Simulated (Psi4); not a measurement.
C2H6Al2F4, charge +2, singlet, geometry from GFN2-xTB of the parent state (such geometries of metal compounds can be far from the true shape) (a state made from the parent by changing its charge); TPSS/6-31G* in Psi4 1.11.

Here is a job for Psi4.
```
memory 2 GB

molecule mol {
2 1
  Al    1.255376   -0.045206    0.018415
  Al   -1.255429    0.045216    0.014302
  C    -0.083846    1.758546   -0.190752
  H     0.882344    2.036880    0.278913
  H    -0.801847    2.463166    0.254567
  H    -0.000856    2.031689   -1.249845
  F     1.958037    0.049307    1.503132
  F     2.192985    0.176484   -1.314017
  C     0.084464   -1.758670   -0.189330
  H    -0.883249   -2.036698    0.277372
  H     0.801012   -2.462998    0.258782
  H     0.004918   -2.032505   -1.248509
  F    -1.962915   -0.048327    1.496788
  F    -2.188700   -0.177345   -1.321026
}

set basis 6-31g*
set reference rks

energy('tpss')
print_variables()
```

Output, abridged:

```
   => Loading Basis Set <=

    Name: 6-31G*
    Role: ORBITAL
    Keyword: BASIS

         ---------------------------------------------------------
                                   SCF
               by Justin Turney, Rob Parrish, Andy Simmonett
                          and Daniel G. A. Smith
                              RKS Reference
         ---------------------------------------------------------

  ==> Geometry <==

    Molecular point group: c1
    Full point group: C1

    Geometry (in Angstrom), charge = 2, multiplicity = 1:

       Center              X                  Y                   Z               Mass
    ------------   -----------------  -----------------  -----------------  -----------------
         AL           1.255394373988    -0.045209581037     0.007078060616    26.981538530000
         AL          -1.255410626012     0.045212418963     0.002965060616    26.981538530000
         C           -0.083827626012     1.758542418963    -0.202088939384    12.000000000000
         H            0.882362373988     2.036876418963     0.267576060616     1.007825032230
         H           -0.801828626012     2.463162418963     0.243230060616     1.007825032230
         H           -0.000837626012     2.031685418963    -1.261181939384     1.007825032230
         F            1.958055373988     0.049303418963     1.491795060616    18.998403162730
         F            2.193003373988     0.176480418963    -1.325353939384    18.998403162730
         C            0.084482373988    -1.758673581037    -0.200666939384    12.000000000000
         H           -0.883230626012    -2.036701581037     0.266035060616     1.007825032230
         H            0.801030373988    -2.463001581037     0.247445060616     1.007825032230
         H            0.004936373988    -2.032508581037    -1.259845939384     1.007825032230
         F           -1.962896626012    -0.048330581037     1.485451060616    18.998403162730
         F           -2.188681626012    -0.177348581037    -1.332362939384    18.998403162730

  Running in c1 symmetry.

  Rotational constants: A =      0.06487  B =      0.03235  C =      0.02944 [cm^-1]
  Rotational constants: A =   1944.85205  B =    969.96273  C =    882.51790 [MHz]
  Nuclear repulsion =  568.377505243844553

  Charge       = 2
  Multiplicity = 1
  Electrons    = 78
  Nalpha       = 39
  Nbeta        = 39

  ==> Algorithm <==

  SCF Algorithm Type is DF.
  DIIS enabled.
  MOM disabled.
  Fractional occupation disabled.
[...]
   @DF-RKS iter  89:  -963.38103037840119   -1.10059e-01   4.63012e-04 DIIS/ADIIS
   @DF-RKS iter  90:  -963.28490948735919    9.61209e-02   2.79098e-03 DIIS/ADIIS
   @DF-RKS iter  91:  -963.38227413488971   -9.73646e-02   3.60139e-04 DIIS/ADIIS
   @DF-RKS iter  92:  -962.99207051492465    3.90204e-01   4.97626e-03 DIIS/ADIIS
   @DF-RKS iter  93:  -963.20659240966017   -2.14522e-01   3.50544e-03 DIIS/ADIIS
   @DF-RKS iter  94:  -963.18870272726019    1.78897e-02   3.73702e-03 DIIS/ADIIS
   @DF-RKS iter  95:  -963.38155657189930   -1.92854e-01   4.03333e-04 DIIS/ADIIS
   @DF-RKS iter  96:  -963.38077661186196    7.79960e-04   4.94373e-04 DIIS/ADIIS
   @DF-RKS iter  97:  -963.38051906489306    2.57547e-04   4.90091e-04 DIIS/ADIIS
   @DF-RKS iter  98:  -963.38142291362317   -9.03849e-04   4.27194e-04 DIIS/ADIIS
   @DF-RKS iter  99:  -963.24761719132482    1.33806e-01   3.12157e-03 DIIS/ADIIS
   @DF-RKS iter 100:  -963.37956032345642   -1.31943e-01   5.84207e-04 DIIS/ADIIS

PsiException: Could not converge SCF iterations in 100 iterations.

  Failed to converge.

Traceback (most recent call last):
  File "psi4", line 375, in <module>
  File "<string>", line 35, in <module>
  File "site-packages/psi4/driver/driver.py", line 533, in energy
  File "site-packages/psi4/driver/procrouting/proc.py", line 2760, in run_scf
  File "site-packages/psi4/driver/procrouting/proc.py", line 2047, in scf_helper
  File "site-packages/psi4/driver/procrouting/scf_proc/scf_iterator.py", line 93, in scf_compute_energy
  File "site-packages/psi4/driver/procrouting/scf_proc/scf_iterator.py", line 86, in scf_compute_energy
  File "site-packages/psi4/driver/procrouting/scf_proc/scf_iterator.py", line 609, in scf_iterate

psi4.driver.p4util.exceptions.SCFConvergenceError: Could not converge SCF iterations in 100 iterations.

Printing out the relevant lines from the Psithon --> Python processed input file:
      F    -2.188700   -0.177345   -1.321026
    ""","mol")
    core.IO.set_default_namespace("mol")
    core.set_global_option("BASIS", "6-31g*")
    core.set_global_option("REFERENCE", "rks")
--> energy('tpss')
    print_variables()

!-------------------------------------------------------!
!                                                       !
!  Could not converge SCF iterations in 100 iterations. !
!                                                       !
!-------------------------------------------------------!
```

The run did not converge; its last values are not results.
